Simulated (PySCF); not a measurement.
# Calculated properties of `[BH2-]CC(F)(F)F` [radical]

C2H4BF3 (charge -1 and doublet state).
Atom-mapped SMILES: `[BH2-:1][CH2:2][C:3]([F:4])([F:5])[F:6]` (hydrogens: H7, H8 on B1; H9, H10 on C2)

Cartesian coordinates in Å at the PBE0-D3(BJ)/def2-SVP level; atoms count from 1:
```xyz
10
C2H4BF3 angstrom
B     -1.5609    0.2696   -0.0022
C      0.0220    0.6373    0.0274
C      0.9927   -0.4980   -0.0163
F      0.8987   -1.2488   -1.1296
F      2.2998   -0.0821    0.0106
F      0.8861   -1.3447    1.0248
H     -2.0769   -0.1489    1.0339
H     -2.0524   -0.0593   -1.0817
H      0.3077    1.2786   -0.8274
H      0.2924    1.1992    0.9410
```

**PBE0-D3(BJ)/def2-SVP geometry optimisation, gas phase (PySCF)**

```yaml
Point_group: Cs
Rotational_constants_A_B_C: 5.267, 2.741, 2.740 GHz
```

UKS B3LYP, IGLO-III on B C F, pcH-1 on H, non-relativistic, mean-field spin-orbit, GIAO (PySCF):

```yaml
Isotropic_g_value: 2.00254
Principal_g_values: 2.00229, 2.00255, 2.00278
Spin_squared_⟨S²⟩: 0.752
Largest_Mulliken_spin_population: 1.16 on B1
Largest_isotropic_hyperfine_couplings_means_over_sets_of_like_nuclei: 11B +81.8 (B1), 13C +72.6 (C3), 1H -34.8 (H7/H8), 1H +24.1 (H9/H10), 19F +20.1 (F4/F5/F6) MHz
```

Monoisotopic mass of the ion (most abundant isotopes, electron mass counted): 96.0364 u.

The rotational constants make it an asymmetric top with κ = (2B − A − C)/(A − C) = -1.00, nearer the prolate limit (−1). g_iso is shifted by about +220 ppm from the free-electron value 2.002319; the principal values span 0.0005. At 9.50 GHz, hν = g·μB·B₀ (B₀ the magnetic field) puts the centre of the isotropic spectrum, to first order, at 338.9 mT. ⟨S²⟩ is 0.002 above the pure-spin value S(S + 1) = 0.75.

Whether the extra electron is bound in the gas phase wasn't checked; a finite basis holds it in any case. The geometry's basis has no diffuse functions, a weakness for an anion. Couplings of like nuclei are plain means over topologically equivalent atoms, as if these changed places fast (by rotation of a methyl-like group, say); in this geometry the members of some sets differ.

For the geometry optimisation (PBE0-D3(BJ)/def2-SVP), on an x86-64 server with one thread, shared host, this took 1.9 min of wall time.

One conformer stands for the species.
